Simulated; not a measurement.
Input (B3LYP-D3(BJ)/def2-TZVP):

Input:
```yaml
crystal:
  periodic: [false, false, false]
  atoms:
    - {symbol: O, position_ang: [-1.31801943, 0.28296075, 0.00306124]}
    - {symbol: Se, position_ang: [0.04891172, -0.64671443, 0.01268368]}
    - {symbol: O, position_ang: [1.33850116, 0.38506125, -0.04077812]}
basis:
  gaussian:
    orbitals: def2-TZVP
hamiltonian:
  xc: b3lyp
  dispersion: d3bj
total_charge: -1
magnetization: {spin_polarized: true, initial_magnetization: 1}
relax: {f_tol: 0.002, max_steps: 150}
```

End of the output:

```
the calculation of the forces begins
reference -69446.24215025 eV, -2552.1023266682 hartree; 26, 25 occupied and 84, 85 virtual orbitals, 711 factors
relax step   5: F+E_penalty+E_count = -69446.31736379 eV  Δ(F+E_penalty+E_count) = -1.363e-5 eV  max|allowed force component| = 3.521e-4 eV/Å  Δτ_max = 0.0009 Å  (38 SCF iters, accepted)
integrals: 0.03 GiB planned
711 factors; their error is unknown
mean field: 0.48 GiB planned
mean field evaluation 64: about -69446.2419 eV, gradient 1.7e-1 eV
mean field -69446.24197149 eV, -2552.1023200989 hartree, gradient 5.2e-6 eV, S^2 0.754691; 1 other end points of the search recorded, 0 dependent functions left out
the calculation of the forces begins
reference -69446.24215025 eV, -2552.1023266682 hartree; 26, 25 occupied and 84, 85 virtual orbitals, 711 factors
Total energy: -69446.31754255 eV, -2552.1050972842 hartree
Atom 0 at    -1.382789     0.268487     0.004523 Å, force     0.000344     0.000043    -0.000007 eV/Å
Atom 1 at     0.047722    -0.622969     0.011924 Å, force     0.000008    -0.000054     0.000002 eV/Å
Atom 2 at     1.404461     0.375789    -0.041480 Å, force    -0.000352     0.000012     0.000005 eV/Å
Dipole moment:     0.025939    -0.664641     0.021380 e Å
```
